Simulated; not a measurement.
Program: an electronic-structure code. Geometries: PBE0-D4/def2-TZVP. ΔE: electronic, gas phase. CCSD(T)/CBS adds triple-zeta CCSD(T) − MP2 to the extrapolated MP2 energy (def2 sets, frozen cores). This one scheme is used for every species. DFT in def2-TZVPP. B3LYP here is the variant with VWN-RPA as its local correlation; programs differ in this. For Se outer-core shells are correlated without core-valence functions, which leaves a few kJ/mol of doubt a bond. Scalar relativity is left out up to krypton. One conformer a species, not always the lowest.

Consider the formal hydrolysis of the Si–O bond: `CO[SiH2][Se]C` + H₂O → `C[Se][SiH2]O` + CH₃OH.

```csv
level,ΔE (kcal/mol),difference from CCSD(T)/CBS
r2SCAN-D4,1.4,-1.0
PBE0-D4,1.7,-0.7
B3LYP-D4,2.1,-0.3
B2PLYP,1.1,-1.3
PBE,0.6,-1.8
r2SCAN,1.1,-1.3
PBE0,0.6,-1.8
CCSD/def2-TZVPP,1.7,-0.7
HF/def2-QZVPP,-0.1,-2.5
MP2/def2-QZVPP,2.7,0.3
CCSD(T)/CBS,2.4,0
```

Largest T1 diagnostic among the species: 0.010.

The D4 term adds +1.8 kcal/mol with B3LYP and +1.1 kcal/mol with PBE0; it sums over pairs of atoms, weighted by their polarisabilities, and B3LYP, whose exchange is more repulsive, gets the larger term. In def2-TZVPP, CCSD(T) changes the Hartree–Fock value by +2.3 kcal/mol (the triples alone add +0.4 kcal/mol) and MP2 changes it by +2.6 kcal/mol.

CCSD(T)/CBS has its own doubt, a few kJ/mol and more with outer-core shells, so smaller differences from it don't rank the levels.

Wall times of runs on species here (3 to 13 atoms): PBE0-D4/def2-TZVPP single point (4 runs), 0.2 to 2.5 s each on 2 to 4 threads, plus one NVIDIA H100 GPU for one of the runs; CCSD(T)/def2-QZVPP single point (2 runs), 1.4 to 87 s each on 2 threads. They ran on AMD EPYC 7R13 or Arm Neoverse V2 (where recorded). Some hosts and some GPUs were shared, so the times are rough. The program was a development build.
